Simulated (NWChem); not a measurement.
|  | SMILES | formula | geometry optimised at |
|---|---|---|---|
| A | [OH][Ca][SH] | CaH2SO | PBE0/def2-SVP |
| B | [Cl][Ga]([Cl])[F] | GaCl2F | PBE0/def2-SVP |
| C | [Cl][Ga]([Cl])[I] | GaICl2 | PBE0/def2-SVP |
| D | S[Te]O | H2TeSO | PBE0/def2-SVP |

Q: Rank by lowest singlet excitation energy, lowest first, as NWChem gives it at PBE/def2-SVPD, TDA; def2 core potentials past Kr. Flexible species stand in one conformer each, which need not be the lowest.

A: A (2.83 eV), D (3.21 eV), C (4.07 eV), B (5.29 eV)
